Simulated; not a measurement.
Consider the isomerisation: `B[CH]([AlH2])BN` → `BC[N](B)[AlH2]`.

Calculated with an electronic-structure code (gas phase, PBE0-D4/def2-TZVP geometries, no zero-point term in ΔE). CCSD(T)/CBS is the MP2 limit (def2-TZVPP, def2-QZVPP) plus CCSD(T) − MP2 in def2-TZVPP, frozen cores. Functionals use def2-TZVPP. B3LYP here is the variant with VWN-RPA as its local correlation; programs differ in this. Each species was taken in one conformer, which may not be the lowest.

`B[CH]([AlH2])BN`:

Z-matrix (Å, degrees):
```
Al
C 1 2.019
B 1 2.623 2 34.9
B 1 2.291 2 41.2 3 113.9
H 1 1.586 2 114.9 3 -164.3
H 1 1.579 2 123.6 3 9.6
H 2 1.088 1 120.2 3 127.9
H 3 1.203 1 87.3 2 134.3
H 3 1.199 1 133.8 2 -98.2
N 4 1.386 1 152.0 2 119.5
H 4 1.251 1 62.2 2 -151.5
H 10 1.006 4 122.3 1 -105.4
H 10 1.005 4 123.6 1 76.0
```

`BC[N](B)[AlH2]`:

```xyz
13

B     1.556    1.228    0.028
C     0.536    0.389    0.840
N    -0.523   -0.294    0.103
B    -1.866   -0.173    0.469
Al   -0.112   -1.308   -1.342
H     2.458    1.765    0.601
H     1.451    1.365   -1.160
H     0.094    1.067    1.590
H     1.109   -0.320    1.460
H    -2.181    0.490    1.422
H    -2.698   -0.739   -0.188
H    -1.256   -1.869   -2.270
H     1.433   -1.601   -1.553
```

```json
{"level": "PBE-D4", "ΔE (kJ/mol)": "92.2", "difference from CCSD(T)/CBS": "18.7"}
{"level": "PBE0", "ΔE (kJ/mol)": "89.1", "difference from CCSD(T)/CBS": "15.6"}
{"level": "B3LYP", "ΔE (kJ/mol)": "66.0", "difference from CCSD(T)/CBS": "-7.5"}
{"level": "CCSD/def2-TZVPP", "ΔE (kJ/mol)": "66.0", "difference from CCSD(T)/CBS": "-7.5"}
{"level": "CCSD(T)/def2-TZVPP", "ΔE (kJ/mol)": "71.3", "difference from CCSD(T)/CBS": "-2.2"}
{"level": "MP2/def2-QZVPP", "ΔE (kJ/mol)": "76.5", "difference from CCSD(T)/CBS": "3.0"}
{"level": "SCS-MP2/def2-QZVPP", "ΔE (kJ/mol)": "64.2", "difference from CCSD(T)/CBS": "-9.3"}
{"level": "HF/CBS(def2)", "ΔE (kJ/mol)": "36.6", "difference from CCSD(T)/CBS": "-36.9"}
{"level": "MP2/CBS(def2)", "ΔE (kJ/mol)": "77.7", "difference from CCSD(T)/CBS": "4.2"}
{"level": "CCSD/CBS(def2)", "ΔE (kJ/mol)": "68.2", "difference from CCSD(T)/CBS": "-5.3"}
{"level": "CCSD(T)/CBS", "ΔE (kJ/mol)": "73.5", "difference from CCSD(T)/CBS": "0"}
```

Largest T1 diagnostic among the species: 0.013.

In def2-TZVPP, CCSD(T) changes the Hartree–Fock value by +34.0 kJ/mol (the triples alone add +5.2 kJ/mol) and MP2 changes it by +38.2 kJ/mol. From PBE to PBE0 (25 % exact exchange), in def2-TZVPP and without D4, ΔE moves by −3.4 kJ/mol.

CCSD(T)/CBS has its own doubt, a few kJ/mol and more with outer-core shells, so smaller differences from it don't rank the levels.

Wall-clock times of runs on species here (13 atoms): PBE-D4/def2-TZVPP single point (2 runs), 2.8 to 4.5 s each; PBE0-D4/def2-TZVPP single point (2 runs), 3.4 to 5.5 s each; MP2/def2-QZVPP single point (2 runs), 25 to 40 s each; PBE0-D4/def2-TZVP relaxation (2 runs), 44 to 58 s each; PBE0-D4/def2-TZVP vibrational analysis, 3 min; CCSD(T)/def2-TZVPP single point (2 runs), 2.5 to 3.6 min each. They ran on 4 threads of AMD EPYC 7R43 or Arm Neoverse V2 (where recorded). Some hosts were shared with other jobs. The program was a development build.
